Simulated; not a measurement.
# Relative stability

The two ends of one reaction step of C2H9AlF2O, closed shell (PBE0-D4/def2-TZVP).

A:

```xyz
15
angstrom
Al -0.2647 0.3304 -0.3047
C 1.5598 -0.3621 0.1100
C -1.2807 -0.5136 -1.7381
O -0.3138 2.0105 0.0287
H -0.6558 -0.2205 2.0446
F -1.2643 -0.3532 1.3007
H 1.1504 0.0683 1.9260
F 0.6401 0.0185 2.7345
H 2.2629 0.1810 0.7638
H 2.0485 -0.2489 -0.8670
H 1.6243 -1.4277 0.3483
H -0.8780 -0.2484 -2.7210
H -2.3317 -0.2084 -1.7314
H -1.2604 -1.6055 -1.6678
H -1.0365 2.5796 -0.2265
```

B:

Al1  (-0.815, 0.777, -0.233)
C2  (1.855, -0.201, 0.161)
C3  (-1.273, -0.776, -1.273)
O4  (-0.420, 2.272, -0.912)
H5  (-0.802, -0.533, 2.359)
F6  (-1.127, 0.783, 1.420)
H7  (1.146, -0.556, 0.914)
F8  (-0.472, -1.345, 2.690)
H9  (2.820, -0.083, 0.653)
H10  (1.593, 0.778, -0.257)
H11  (1.933, -0.930, -0.644)
H12  (-0.695, -0.820, -2.199)
H13  (-2.332, -0.755, -1.550)
H14  (-1.099, -1.695, -0.709)
H15  (-0.311, 3.084, -0.421)
(Å)

Computed with an electronic-structure code (basis: def2-TZVPP); correlated methods freeze the cores. B3LYP uses VWN-RPA correlation.

Task: Which structure is lower at CCSD(T), and by how much? (Judge from chemistry; the value comes from the calculation.)

Result: Computed: B, by 161.8 kJ/mol (electronic energy, against the other). By their contacts, A is a complex of C₂H₈AlFO ([CH3][Al]([CH3])([OH])[FH]) + HF and B is a complex of CH₄AlFO ([CH3][Al]([OH])[F]) + CH₄ + HF.

All methods give the same order:

```json
{"method": "SPW92", "E(B) − E(A) (kJ/mol)": "-117.5"}
{"method": "PBE-D4", "E(B) − E(A) (kJ/mol)": "-149.1"}
{"method": "BLYP-D4", "E(B) − E(A) (kJ/mol)": "-167.5"}
{"method": "r2SCAN-D4", "E(B) − E(A) (kJ/mol)": "-155.9"}
{"method": "B97M-V", "E(B) − E(A) (kJ/mol)": "-167.0"}
{"method": "PBE0-D4", "E(B) − E(A) (kJ/mol)": "-153.4"}
{"method": "B3LYP-D4", "E(B) − E(A) (kJ/mol)": "-168.8"}
{"method": "r2SCAN0-D4", "E(B) − E(A) (kJ/mol)": "-158.3"}
{"method": "BHLYP-D4", "E(B) − E(A) (kJ/mol)": "-174.9"}
{"method": "CAM-B3LYP-D4", "E(B) − E(A) (kJ/mol)": "-165.2"}
{"method": "wB97X-V", "E(B) − E(A) (kJ/mol)": "-162.4"}
{"method": "wB97M-V", "E(B) − E(A) (kJ/mol)": "-159.1"}
{"method": "B2PLYP", "E(B) − E(A) (kJ/mol)": "-169.4"}
{"method": "PBE-QIDH", "E(B) − E(A) (kJ/mol)": "-158.1"}
{"method": "RPA on PBE", "E(B) − E(A) (kJ/mol)": "-160.8"}
{"method": "HF", "E(B) − E(A) (kJ/mol)": "-201.6"}
{"method": "MP2", "E(B) − E(A) (kJ/mol)": "-162.5"}
{"method": "CCSD", "E(B) − E(A) (kJ/mol)": "-167.9"}
{"method": "CCSD(T)", "E(B) − E(A) (kJ/mol)": "-161.8"}
```

T1 diagnostic: at most 0.011.

Labels in which every atom is bracketed show which atoms are joined, not bond orders.

For scale, one of the runs: CCSD(T)/def2-TZVPP, 323 basis functions, launched by `dft run in.yaml --threads 4 --pin off --events-out ev --progress --plain --max-ram 46080MiB --backend cuda --devices 0, --max-vram 37GiB`. The run took 5.5 s on 4 CPU threads of an AMD EPYC 7R13 and a share of one NVIDIA H100 (shared host), with 0.87 GiB of host memory at its peak.
